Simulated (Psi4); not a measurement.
Input for Psi4:
```
memory 2 GB

molecule mol {
0 2
C     0.001404   -0.018997    0.109188
C     0.016848   -0.227990    1.310390
C    -0.015720    0.212717   -1.222609
H     0.030126   -0.407665    2.343087
H     0.899848    0.246266   -1.784816
H    -0.945169    0.367019   -1.740084
}

set {
  basis cc-pvdz
  reference uhf
}

energy('mp2')
print_variables()
```

Problem. What is the computed number of basis functions (Psi4 1.11 with MP2/cc-pVDZ)?

Solution. 57

Problem. Predict the nuclear repulsion energy from MP2/cc-pVDZ.

Solution. 53.8286 Eh

Problem. What MP2 correlation energy does MP2/cc-pVDZ give?

Solution. -0.3526 Eh

Problem. Estimate the SCF-reference <S^2> that MP2/cc-pVDZ returns for this input.

Solution. 0.958

Problem. Give the total energy at the level MP2/cc-pVDZ.

Solution. -115.6124 Eh

These values belong to the state on which the SCF converged, which isn't shown to be the lowest.
